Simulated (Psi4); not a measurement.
C4H16Ga2N2, charge +1, doublet, geometry from GFN2-xTB of the parent state (such geometries of metal compounds can be far from the true shape) (a state made from the parent by changing its charge; the spin is typed, not shown lowest); Psi4 with B3LYP/def2-SV(P).

Here is a job for Psi4.
```
memory 2 GB

molecule {
1 2
Ga    1.14900154   -0.00084733   -0.88425585
Ga   -1.04245217    0.01549788    1.00755494
N    -0.10422204    1.40964506   -0.13290902
C    -0.98172425    1.97941191   -1.15432112
C     0.56512796    2.46136838    0.63337210
H    -1.76613749    2.60013032   -0.70014121
H    -0.41263851    2.59003509   -1.86857291
H    -1.46085443    1.16037663   -1.70226403
H     1.18756398    3.08912486   -0.01832883
H    -0.16504616    3.09921346    1.14933557
H     1.20905695    1.99018046    1.38336372
H     2.55278009    0.12239766   -0.23233722
H     0.97080752   -0.12094583   -2.42291354
N     0.04977109   -1.41713207    0.06989830
C     0.82290467   -2.27051380    0.97286130
C    -0.75306660   -2.21794577   -0.85318141
H     0.16196460   -2.90356459    1.58000529
H     1.51457474   -2.91365319    0.41234089
H     1.40630292   -1.63056830    1.64313458
H    -0.11579939   -2.85889677   -1.47763892
H    -1.46929837   -2.84880154   -0.30920723
H    -1.31364527   -1.54187053   -1.50839112
H    -0.60135701    0.14592315    2.49052688
H    -2.53959868   -0.09476306    0.60750610
}

set {
  basis def2-sv(p)
  reference uks
}

energy('b3lyp')
print_variables()
```

What the program printed (banner, timings and long lists left out):

```
   => Loading Basis Set <=

    Name: DEF2-SV(P)
    Role: ORBITAL
    Keyword: BASIS

         ---------------------------------------------------------
                                   SCF
               by Justin Turney, Rob Parrish, Andy Simmonett
                          and Daniel G. A. Smith
                              UKS Reference
         ---------------------------------------------------------

  ==> Geometry <==

    Molecular point group: c1
    Full point group: C1

    Geometry (in Angstrom), charge = 1, multiplicity = 2:

       Center              X                  Y                   Z               Mass
    ------------   -----------------  -----------------  -----------------  -----------------
         GA           1.142164110021    -0.001787478286    -0.892168134196    68.925573500000
         GA          -1.049289599979     0.014557731714     0.999642655804    68.925573500000
         N           -0.111059469979     1.408704911714    -0.140821304196    14.003074004430
         C           -0.988561679979     1.978471761714    -1.162233404196    12.000000000000
         C            0.558290530021     2.460428231714     0.625459815804    12.000000000000
         H           -1.772974919979     2.599190171714    -0.708053494196     1.007825032230
         H           -0.419475939979     2.589094941714    -1.876485194196     1.007825032230
         H           -1.467691859979     1.159436481714    -1.710176314196     1.007825032230
         H            1.180726550021     3.088184711714    -0.026241114196     1.007825032230
         H           -0.171883589979     3.098273311714     1.141423285804     1.007825032230
         H            1.202219520021     1.989240311714     1.375451435804     1.007825032230
         H            2.545942660021     0.121457511714    -0.240249504196     1.007825032230
         H            0.963970090021    -0.121885978286    -2.430825824196     1.007825032230
         N            0.042933660021    -1.418072218286     0.061986015804    14.003074004430
         C            0.816067240021    -2.271453948286     0.964949015804    12.000000000000
         C           -0.759904029979    -2.218885918286    -0.861093694196    12.000000000000
         H            0.155127170021    -2.904504738286     1.572093005804     1.007825032230
         H            1.507737310021    -2.914593338286     0.404428605804     1.007825032230
         H            1.399465490021    -1.631508448286     1.635222295804     1.007825032230
         H           -0.122636819979    -2.859836918286    -1.485551204196     1.007825032230
         H           -1.476135799979    -2.849741688286    -0.317119514196     1.007825032230
         H           -1.320482699979    -1.542810678286    -1.516303404196     1.007825032230
         H           -0.608194439979     0.144983001714     2.482614595804     1.007825032230
         H           -2.546436109979    -0.095703208286     0.599593815804     1.007825032230

  Running in c1 symmetry.

  Rotational constants: A =      0.03984  B =      0.03484  C =      0.02442 [cm^-1]
  Rotational constants: A =   1194.36653  B =   1044.60902  C =    731.97798 [MHz]
  Nuclear repulsion = 1108.934365186855757

  Charge       = 1
  Multiplicity = 2
  Electrons    = 115
  Nalpha       = 58
  Nbeta        = 57

  ==> Algorithm <==

  SCF Algorithm Type is DF.
  DIIS enabled.
  MOM disabled.
  Fractional occupation disabled.
  Guess Type is SAD.
  Energy threshold   = 1.00e-06
  Density threshold  = 1.00e-06
  Integral threshold = 1.00e-12

  ==> Primary Basis <==

  Basis Set: DEF2-SV(P)
    Blend: DEF2-SV(P)
    Number of shells: 92
    Number of basis functions: 180
    Number of Cartesian functions: 192
    Spherical Harmonics?: true
    Max angular momentum: 2

  ==> DFT Potential <==

   => LibXC <=

    Version 7.1.2
    S. Lehtola, C. Steigemann, M. J. T. Oliveira, and M. A. L. Marques,  SoftwareX 7, 1–5 (2018) (10.1016/j.softx.2017.11.002)

   => Composite Functional: B3LYP <=

    B3LYP Hyb-GGA Exchange-Correlation Functional

    P. J. Stephens, F. J. Devlin, C. F. Chabalowski, and M. J. Frisch,  J. Phys. Chem. 98, 11623 (1994) (10.1021/j100096a001)

    Deriv               =              1
    GGA                 =           TRUE
    Meta                =          FALSE

    Exchange Hybrid     =           TRUE
    MP2 Hybrid          =          FALSE

   => Exchange Functionals <=

    0.0800   Slater exchange
    0.7200         Becke 88

   => Exact (HF) Exchange <=

    0.2000               HF

   => Correlation Functionals <=

    0.1900   Vosko, Wilk & Nusair (VWN5_RPA)
    0.8100   Lee, Yang & Parr

   => LibXC Density Thresholds  <==

    XC_HYB_GGA_XC_B3LYP:  1.00E-15

   => Molecular Quadrature <=

    Radial Scheme          =       TREUTLER
    Pruning Scheme         =           NONE
    Nuclear Scheme         =       TREUTLER

    Blocking Scheme        =         OCTREE
    BS radius alpha        =              1
    Pruning alpha          =              1
    Radial Points          =             75
    Spherical Points       =            302
    Total Points           =         502259
    Total Blocks           =           3660
    Max Points             =            256
    Max Functions          =            169
    Weights Tolerance      =       1.00E-15

   => Loading Basis Set <=

    Name: (DEF2-SV(P) AUX)
    Role: JKFIT
    Keyword: DF_BASIS_SCF

  ==> Integral Setup <==

  SCF_SUBTYPE=INCORE selected. In-core MEM_DF algorithm will be used.
  Using in-core AOs.

  ==> MemDFJK: Density-Fitted J/K Matrices <==

    J tasked:                   Yes
    K tasked:                   Yes
    wK tasked:                   No
    Algorithm:                 Core
    Schwarz Cutoff:           1E-12
    Mask sparsity (%):       3.0988
    Fitting Condition:        1E-10

   => Auxiliary Basis Set <=

  Basis Set: (DEF2-SV(P) AUX)
    Blend: DEF2-UNIVERSAL-JKFIT
    Number of shells: 366
    Number of basis functions: 1274
    Number of Cartesian functions: 1604
    Spherical Harmonics?: true
    Max angular momentum: 5

  Minimum eigenvalue in the overlap matrix is 3.9553299149E-03.
  Reciprocal condition number of the overlap matrix is 5.6201466719E-04.
    Using symmetric orthogonalization.

  ==> Pre-Iterations <==

  SCF Guess: Superposition of Atomic Densities via on-the-fly atomic UHF (no occupation information).

   -------------------------
    Irrep   Nso     Nmo
   -------------------------
     A        180     180
   -------------------------
    Total     180     180
   -------------------------

  ==> Iterations <==

                           Total Energy        Delta E     RMS |[F,P]|

   @DF-UKS iter SAD: -4113.77647990127844   -4.11378e+03   0.00000e+00
   @DF-UKS iter   1: -4116.54275776927170   -2.76628e+00   2.03929e-02 DIIS/ADIIS
   @DF-UKS iter   2: -4016.33465229599187    1.00208e+02   7.25075e-02 DIIS/ADIIS
   @DF-UKS iter   3: -4118.50516987966603   -1.02171e+02   1.71592e-02 DIIS/ADIIS
   @DF-UKS iter   4: -4120.29106868617055   -1.78590e+00   2.15207e-03 DIIS/ADIIS
   @DF-UKS iter   5: -4120.32315876603479   -3.20901e-02   1.83067e-03 DIIS/ADIIS
   @DF-UKS iter   6: -4120.35961818907163   -3.64594e-02   4.57166e-04 DIIS/ADIIS
   @DF-UKS iter   7: -4120.36269310103580   -3.07491e-03   7.96589e-05 DIIS
   @DF-UKS iter   8: -4120.36279183678744   -9.87358e-05   1.68926e-05 DIIS
   @DF-UKS iter   9: -4120.36279764121537   -5.80443e-06   4.68437e-06 DIIS
   @DF-UKS iter  10: -4120.36279855404428   -9.12829e-07   1.47503e-06 DIIS
   @DF-UKS iter  11: -4120.36279861688854   -6.28443e-08   9.63545e-07 DIIS
  Energy and wave function converged.

  ==> Post-Iterations <==

   Electrons on quadrature grid:
      Nalpha   =   57.9999318530 ; deviation = -6.815e-05
      Nbeta    =   56.9999392192 ; deviation = -6.078e-05
      Ntotal   =  114.9998710722 ; deviation = -1.289e-04

   @Spin Contamination Metric:   6.822534298E-03
   @S^2 Expected:                7.500000000E-01
   @S^2 Observed:                7.568225343E-01
   @S   Expected:                5.000000000E-01
   @S   Observed:                5.000000000E-01

    Orbital Energies [Eh]
    ---------------------

    Alpha Occupied:

[...]
      58A     -0.456264

    Alpha Virtual:

[...]
    Beta Occupied:

[...]
    Beta Virtual:

[...]
    Final Occupation by Irrep:
              A
    DOCC [    57 ]
    SOCC [     1 ]
    NA   [    58 ]
    NB   [    57 ]

  @DF-UKS Final Energy: -4120.36279861688854

   => Energetics <=

    Nuclear Repulsion Energy =           1108.9343651868557572
    One-Electron Energy =               -7922.7354006476771247
    Two-Electron Energy =                2847.6581397964860116
    DFT Exchange-Correlation Energy =    -154.2199029525534968
    Empirical Dispersion Energy =           0.0000000000000000
    VV10 Nonlocal Energy =                  0.0000000000000000
    Total Energy =                      -4120.3627986168885400

  UHF NO Occupations:
  HONO-2 :   56  A 1.9995492
  HONO-1 :   57  A 1.9978605
  HONO-0 :   58  A 1.0000000
  LUNO+0 :   59  A 0.0021395
  LUNO+1 :   60  A 0.0004508
  LUNO+2 :   61  A 0.0002194
  LUNO+3 :   62  A 0.0001088

Computation Completed

Properties will be evaluated at   0.000000,   0.000000,   0.000000 [a0]

Properties computed using the SCF density matrix

 Multipole Moments:

 ------------------------------------------------------------------------------------
     Multipole            Electronic (a.u.)      Nuclear  (a.u.)        Total (a.u.)
 ------------------------------------------------------------------------------------

 L = 1.  Multiply by 2.5417464519 to convert [e a0] to [Debye]
 Dipole X            :          1.3278511           -1.4988209           -0.1709698
 Dipole Y            :          0.1817646           -0.2060880           -0.0243234
 Dipole Z            :          1.5365983           -1.7344378           -0.1978395
 Magnitude           :                                                    0.2626077

 ------------------------------------------------------------------------------------

  Variable Map:
  ----------------------------------------------------------------------------
[...]
  Array Variable Map:
  ----------------------------------------------------------------------------
[...]
[...]
```
